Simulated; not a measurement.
Start from `O=C=[N][InH2]` and change one atom or group to get `O=C=NP`.

PBE0-D4/def2-TZVP geometries, multiplicity 1. Each molecule was computed in one conformer, which needn't be the lowest.

Elements past krypton have def2 core potentials.

```json
{"property": "ideal-gas entropy at 298 K and 1 bar (rigid rotor, harmonic PBE0-D4/def2-TZVP) / J/(mol·K)", "`O=C=[N][InH2]`": "328"}
{"property": "size of the dipole moment (ωB97M-V/def2-TZVPP) / D", "`O=C=[N][InH2]`": "3.96"}
{"property": "HOMO energy (B3LYP/def2-TZVPP) / eV", "`O=C=[N][InH2]`": "-7.76"}
{"property": "HOMO–LUMO gap (PBE0/def2-TZVPP) / eV", "`O=C=[N][InH2]`": "5.88"}
{"property": "LUMO energy (PBE/def2-TZVPP) / eV", "`O=C=[N][InH2]`": "-2.81"}
{"property": "LUMO energy (B3LYP/def2-TZVPP) / eV", "`O=C=[N][InH2]`": "-2.40"}
```

(1) Give the same properties after the change, and the shifts. (Best estimate.)

Results:

(1) The program gave:
```csv
property,`O=C=NP`,shift
"ideal-gas entropy at 298 K and 1 bar (rigid rotor, harmonic PBE0-D4/def2-TZVP) / J/(mol·K)",300,-28
size of the dipole moment (ωB97M-V/def2-TZVPP) / D,2.15,-1.81
HOMO energy (B3LYP/def2-TZVPP) / eV,-7.33,0.43
HOMO–LUMO gap (PBE0/def2-TZVPP) / eV,7.09,1.21
LUMO energy (PBE/def2-TZVPP) / eV,-1.39,1.42
LUMO energy (B3LYP/def2-TZVPP) / eV,-0.67,1.73
```

With PBE0 the HOMO rises by 0.47 eV and the LUMO rises by 1.67 eV, so the gap widens by about 1.20 eV. PBE moves the HOMO by 0.33 eV and ωB97M-V by 0.54 eV. Dipoles are sizes alone; their direction can turn.

B3LYP here is the variant with VWN-RPA as its local correlation; programs differ in this.

Positive LUMOs are unbound, so they and the gaps depend on the basis.

Wall-clock times of runs on species here (6 atoms): PBE0-D4/def2-TZVPP single point (2 runs), 0.8 to 1.9 s each; B97M-V/def2-TZVPP single point (2 runs), 1.7 to 7.5 s each; wB97M-V/def2-TZVPP single point (2 runs), 2.7 to 8 s each; PBE0-D4/def2-TZVP relaxation (2 runs), 21 to 23 s each; PBE0-D4/def2-TZVP vibrational analysis (2 runs), 26 to 57 s each. They ran on 2 to 4 threads of Arm Neoverse V1 or Intel Xeon 6975P-C. The hosts were shared, so the times are rough. The program was a development build.
